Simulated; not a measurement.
The numbers below are computed, except where a source is named.
Q: The mean radii <r> (bohr) of the occupied orbitals of an atom or ion are listed with their occupations. Level of theory: non-relativistic Kohn-Sham, exchange-only PBE, spin-polarised, spherical densities, point nucleus (a radial shooting solver on a logarithmic mesh with Libxc functionals).

orbital  occ.      <r>
1s          2  0.01453
2s          2  0.06052
2p          6  0.05096
3s          2   0.1493
3p          6   0.1411
3d         10   0.1217
4s          2   0.3117
4p          6   0.3092
4d         10   0.3015
4f         14   0.2813
5s          2   0.6231
5p          6   0.6426
5d         10   0.6932
6s          2    1.391
5f         14   0.8795
6p          6    1.544
7s          2    3.351

Name the element and its charge. Open shells, if any, are filled with parallel spins first.

A: Z = 104, rutherfordium, charge +2: Rf2+ in [Rn] 5f14 7s2. The 1s radius gives Z: for a bare nucleus <r> = 1.5/Z, 0.01442 bohr for Z = 104, and screening makes it slightly larger (0.01453 here). The occupations add up to 102, and the charge is Z minus that.

The run behind this needed 0.35 s of wall time on one thread of Intel Xeon Platinum 8488C. The host was shared with other jobs, which can slow a run.
